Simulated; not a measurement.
C₅H₁₂O₂ (`COC(C)(C)OC`). Charge 0, multiplicity 1. The geometry is a stationary point of PBE0-D4/def2-TZVP. It is one conformer, not always the lowest.

```xyz
19

C     0.670   -1.989   -0.289
O    -0.071   -0.911   -0.809
C    -0.396    0.112    0.106
C    -1.134   -0.409    1.326
C    -1.249    1.085   -0.686
O     0.773    0.712    0.621
C     1.607    1.343   -0.321
H     1.049   -2.549   -1.145
H     1.516   -1.645    0.314
H     0.049   -2.658    0.317
H    -1.482    0.429    1.930
H    -0.474   -1.017    1.945
H    -1.993   -1.007    1.017
H    -1.444    1.982   -0.095
H    -2.200    0.616   -0.942
H    -0.753    1.366   -1.616
H     1.197    2.305   -0.652
H     2.559    1.526    0.177
H     1.778    0.710   -1.198
```

Problem. What is the dipole moment at B3LYP/def2-TZVPP? (An estimate is asked.)

Solution. Computed: 0.06 D, with components (0.06, -0.02, -0.02) D in this frame, pointing from negative to positive charge.

Problem. And with PBE, r2SCAN, ωB97M-V? (Best estimate.)

Solution. The program gave: PBE 0.04 D, r2SCAN 0.03 D, ωB97M-V 0.06 D.

Problem. Give the Mulliken charges with B3LYP, PBE, ωB97M-V in def2-TZVPP. (An estimate is asked.)

Solution. The calculation gave: 
```tsv
atom	B3LYP	PBE	ωB97M-V
C1	-0.16	-0.16	-0.21
O2	-0.35	-0.27	-0.31
C3	0.46	0.37	0.27
C4	-0.29	-0.28	-0.32
C5	-0.29	-0.28	-0.32
O6	-0.35	-0.27	-0.31
C7	-0.16	-0.16	-0.21
H8	0.11	0.11	0.13
H9	0.10	0.09	0.13
H10	0.09	0.09	0.11
H11	0.08	0.08	0.11
H12	0.09	0.08	0.12
H13	0.09	0.08	0.11
H14	0.09	0.08	0.11
H15	0.08	0.08	0.11
H16	0.09	0.08	0.12
H17	0.09	0.09	0.11
H18	0.11	0.11	0.13
H19	0.10	0.09	0.13
```

B3LYP here is the variant with VWN-RPA as its local correlation; programs differ in this.

Wall times of runs on this molecule (19 atoms): PBE0-D4/def2-TZVPP single point, 5.5 s; B97M-V/def2-TZVPP single point, 8 s; wB97M-V/def2-TZVPP single point, 14 s; PBE0-D4/def2-TZVP relaxation, 21 s. They ran on one NVIDIA H100 GPU, with 2 threads of AMD EPYC 7R13. The hosts and some GPUs were shared, and the program was a development build.
